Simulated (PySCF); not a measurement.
# Structure from 2D NMR

Compound of formula C$_{7}$H$_{14}$O$_{2}$Si. Correlations simulated from computed shifts and the bond graph:

HSQC (one-bond C–H):
```
  δH    δC
3.82  85.5
3.21  58.0
2.36  30.1
0.88   8.6
0.61   8.6
0.58   7.1
0.32   7.1
0.08  -9.2
```

COSY cross peaks (H two or three bonds apart, from the bond graph; peaks can be absent where the dihedral angle is near 90°):
```
  δH    δH
4.04  3.97
4.04  3.82
4.04  0.08
3.97  3.82
3.97  0.08
3.21  0.88
3.21  0.61
3.21  0.58
3.21  0.32
0.88  0.61
0.88  0.58
0.88  0.32
0.61  0.58
0.61  0.32
0.58  0.32
```

HMBC (two and three bonds, from the bond graph):
```
  δH                       δC
4.04        217.8, 85.5, -9.2
3.97        217.8, 85.5, -9.2
3.82  217.8, 58.0, 30.1, -9.2
3.21           85.5, 8.6, 7.1
2.36              217.8, 85.5
0.88                58.0, 7.1
0.61                58.0, 7.1
0.58                58.0, 8.6
0.32                58.0, 8.6
0.08                     85.5
```

Carbons without hydrogens: δ 217.8.

Non-relativistic, no solvent, equivalent nuclei averaged, a single conformation. PBE0/pcSseg-1 with gauge-including orbitals; GFN2-xTB geometry; PySCF 2.14.

Referencing at the same level of theory: 1H (σref 31.72), 13C (σref 186.93) vs TMS.

Exchangeable hydrogens are left out of these lists.

**Question.** Assemble the structure.

**Answer.** SMILES C[SiH2][C@H](OC1CC1)C(C)=O.

Atom-mapped SMILES (the numbers label the heavy atoms): `[CH3:1][SiH2:2][C@H:3]([O:4][CH:5]1[CH2:6][CH2:7]1)[C:8]([CH3:9])=[O:10]`. Hydrogens are named by the atom that carries them. Ha(C6), Ha(C7) are cis to O4 on the ring; Ha(Si2) is pro-R; Hb(Si2) is pro-S; Hb(C6), Hb(C7) are trans to O4 on the ring.

δC 217.8 is C8, a ketone carbonyl carbon. δC 85.5 is C3, an sp3 CH bonded to O and Si, α to a carbonyl (δH 3.82). δC 58.0 is C5, a three-membered-ring carbon (δH 3.21). δC 30.1 is C9, a methyl carbon α to a carbonyl (δH 2.36). δC 8.6 is C7, a three-membered-ring carbon (δH 0.61, 0.88). δC 7.1 is C6, a three-membered-ring carbon (δH 0.32, 0.58). δC -9.2 is C1, a methyl carbon bonded to Si (δH 0.08). HMBC from δH 4.04 reaches the proton-free carbon C8. HMBC from δH 3.97 reaches the proton-free carbon C8. HMBC from δH 3.82 reaches the proton-free carbon C8. HMBC from δH 2.36 reaches the proton-free carbon C8. COSY links 4.04–3.97, 4.04–3.82, 4.04–0.08, 3.97–3.82, 3.97–0.08, 3.21–0.88.

The shifts were computed for this structure.

Shifts are as computed. Against solution values, carbons near 30 ppm lie about +3 ppm off and those near 130 ppm about +5 ppm. Of 1309 compounds with measured shifts, 239 miss one by over three times the rms of a fit or turn the order of signals round; such compounds aren't used in these exercises.

Cost: the PBE0/pcSseg-1 NMR shielding run behind this (24 atoms in its input) took 1.8 min of wall time on one thread of Arm Neoverse N1, with a peak memory of 1.1 GiB. The host was shared with other jobs, which can slow a run.
